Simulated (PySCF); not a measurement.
## 31P shifts, computed and measured

Computed: GIAO PBE0/pcSseg-2, gas phase, PySCF SCF with an in-house response code, geometries PBE0-D3(BJ)/def2-SVP, one conformer, no vibrational averaging, against isolated H3PO4 at the same level. Measured: against 85 % H3PO4, in the medium listed. The two scales can differ by a constant.

Spin-orbit coupling, left out here, shifts light nuclei bound to heavy atoms (carbon on iodine by tens of ppm).

```json
{"compound (atom-mapped SMILES)": "[O:1]=[P:2]([CH2:3][c:4]1[cH:5][cH:6][c:7]([Br:8])[cH:9][cH:10]1)([c:11]1[cH:12][cH:13][cH:14][cH:15][cH:16]1)[c:17]1[cH:18][cH:19][cH:20][cH:21][cH:22]1", "atom": "P2", "computed / ppm": "4.1", "measured / ppm": "29.1", "medium": "CDCl3"}
{"compound (atom-mapped SMILES)": "[CH2:1]=[C:2]([c:3]1[cH:4][cH:5][cH:6][cH:7][cH:8]1)[P@:9]([CH3:10])(=[O:11])[c:12]1[cH:13][cH:14][cH:15][cH:16][cH:17]1", "atom": "P9", "computed / ppm": "1.7", "measured / ppm": "30.7", "medium": "CDCl3"}
```

Give computed and measured shifts for these two.

| compound (atom-mapped SMILES) | atom |
| --- | --- |
| [CH3:1][C:2]([CH3:3])([CH3:4])[P@@:5](=[O:6])([CH2:7][c:8]1[cH:9][cH:10][cH:11][cH:12][cH:13]1)[c:14]1[cH:15][cH:16][cH:17][cH:18][cH:19]1 | P5 |
| [CH3:1][C:2]([CH3:3])([CH3:4])[P:5]([C:6]([CH3:7])([CH3:8])[CH3:9])[C:10]([CH3:11])([CH3:12])[CH3:13] | P5 |


| compound (atom-mapped SMILES) | atom | computed / ppm | measured / ppm | medium |
| --- | --- | --- | --- | --- |
| [CH3:1][C:2]([CH3:3])([CH3:4])[P@@:5](=[O:6])([CH2:7][c:8]1[cH:9][cH:10][cH:11][cH:12][cH:13]1)[c:14]1[cH:15][cH:16][cH:17][cH:18][cH:19]1 | P5 | 24.2 | 46.99 | CDCl3 |
| [CH3:1][C:2]([CH3:3])([CH3:4])[P:5]([C:6]([CH3:7])([CH3:8])[CH3:9])[C:10]([CH3:11])([CH3:12])[CH3:13] | P5 | 47.7 | 63 | not stated |

How well does this level do over the whole set?

Computed less measured averages -23.0 ppm, and the scatter about that mean is 5.0 ppm (rms) over 4 compounds.

Measured values: NMR Tables: representative 31P chemical shifts referenced to 85 % H3PO4; supporting information or article, doi 10.1039/d0sc01049a; supporting information or article, doi 10.1039/d2ra02812c; supporting information or article, doi 10.1039/d4gc04409f.

Time and hardware: 4 timed runs behind this (PBE0/pcSseg-2 NMR shielding; inputs of 32 to 40 atoms) needed 1.8 to 3.8 min of wall time each, on 2 to 4 threads of various Arm Neoverse and Intel Xeon processors. The hosts were shared with other jobs.
